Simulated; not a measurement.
**Molecular dynamics of CH$_{4}$OS$_{2}$Si**

Input:

```yaml
crystal:
  periodic: [false, false, false]
  atoms:
    - { symbol: S, position_ang: [-0.465346, 2.424228, 0.601184] }
    - { symbol: S, position_ang: [1.43155, 1.56943, 0.20476] }
    - { symbol: Si, position_ang: [0.938597, -0.466185, -0.229678] }
    - { symbol: C, position_ang: [-0.624321, -1.25467, 0.297719] }
    - { symbol: O, position_ang: [-0.432621, -1.007626, -1.194345] }
    - { symbol: H, position_ang: [-0.633461, 2.970874, -0.634174] }
    - { symbol: H, position_ang: [2.082773, -1.318801, -0.175151] }
    - { symbol: H, position_ang: [-0.68458, -2.323531, 0.590791] }
    - { symbol: H, position_ang: [-1.44531, -0.647578, 0.691461] }
magnetization:
  spin_polarized: true
basis:
  gaussian: { orbitals: STO-3G }
hamiltonian:
  xc: b3lyp
  dispersion: d4
md:
  timestep: 0.5
  n_steps: 150
  ensemble: nvt_nose_hoover
  temperature: 1500.0
  initial_velocities: maxwell_boltzmann
  seed: 839672
```

Command:

```bash
$ dft run input.yaml --threads 1 --pin off --max-ram 2048MiB --backend cpu --events-out ev --progress --plain --runs-dir out
```

It goes on from the last frame of an earlier run, with new velocities.

Output, in part (step lines, the closing report, with atoms numbered from 0):

```
md step     0: t =     0.00 fs  T =  1500.0 K  F+E_penalty+E_count = -32324.60622290 eV  E_kin = 1.357230 eV  conserved = -32323.24899291 eV  (26 SCF iters)
[... lines left out ...]
Total energy: -32323.62548312 eV, -1187.8713267643 hartree
Atom 0 at    -0.404474     2.530454     0.437467 Å, force    -2.684017     1.149796    -0.040499 eV/Å
Atom 1 at     1.396097     1.551026     0.313180 Å, force     1.259059    -1.212519     0.493597 eV/Å
Atom 2 at     0.979150    -0.460895    -0.233643 Å, force    -3.270063    -1.554916     0.793997 eV/Å
Atom 3 at    -0.591164    -1.615519     0.158569 Å, force     3.293779     0.619121     2.045221 eV/Å
Atom 4 at    -0.561789    -0.801175    -1.015441 Å, force     0.059758     1.625904    -2.570761 eV/Å
Atom 5 at    -1.361097     1.630332     0.936854 Å, force     1.253573     0.082793    -0.134124 eV/Å
Atom 6 at     2.176143    -0.932096    -0.802783 Å, force     0.703167    -0.725472    -0.636725 eV/Å
Atom 7 at    -0.606145    -2.731202     0.012241 Å, force    -0.179752     0.656157     0.272682 eV/Å
Atom 8 at    -1.172765    -1.203738     1.014339 Å, force    -0.435504    -0.640862    -0.223388 eV/Å
Dipole moment:     0.121001    -0.219182     0.232582 e Å
```

The steps, from the saved trajectory:

```
time (fs)  T (K)  potential energy less start (eV)  conserved less start (meV/atom)
      0.0   1500                             0.000                             0.00
      2.5   1371                             0.116                             0.00
      5.0    953                             0.496                             0.13
      7.5    702                             0.723                             0.13
     10.0    658                             0.765                             0.12
     12.5    784                             0.651                             0.11
     15.0    948                             0.504                             0.01
     17.5    918                             0.535                             0.11
     20.0    924                             0.532                             0.05
     22.5    827                             0.623                             0.08
     25.0    702                             0.739                             0.13
     27.5    679                             0.763                             0.06
     30.0    603                             0.836                             0.14
     32.5    663                             0.786                             0.10
     35.0    782                             0.682                             0.10
     37.5    919                             0.565                             0.09
     40.0    997                             0.501                             0.02
     42.5    836                             0.655                             0.08
     45.0    606                             0.870                             0.12
     47.5    461                             1.006                             0.13
     50.0    468                             1.005                             0.15
     52.5    639                             0.855                             0.07
     55.0    779                             0.738                             0.08
     57.5    887                             0.651                             0.11
     60.0    999                             0.562                             0.03
     62.5    929                             0.640                             0.12
     65.0    865                             0.711                             0.09
     67.5    783                             0.797                             0.08
     70.0    631                             0.946                             0.16
     72.5    597                             0.986                             0.11
     75.0    615                             0.981                             0.18
```

All steps were run. The conserved energy stayed within 0.18 meV per atom of its start (net change 0.18 meV per atom), so the integration is sound. The mean temperature of the second half is 50 % below the set value. A run of 0.075 ps of so small a system gives no equilibrium averages. Limits of this set-up: minimal basis.

The same pairs are bonded in the first frame and the last. Pairs count as bonded within 1.25 times the sum of covalent radii (0.12 Å more for H–H).

Last frame:

```xyz
9
Properties=species:S:1:pos:R:3
S -0.405 2.530 0.438
S 1.396 1.551 0.313
Si 0.979 -0.461 -0.234
C -0.591 -1.615 0.159
O -0.562 -0.801 -1.015
H -1.361 1.630 0.937
H 2.176 -0.932 -0.803
H -0.606 -2.731 0.012
H -1.173 -1.204 1.014
```

The run took 8 min on 1 CPU thread of a shared host.
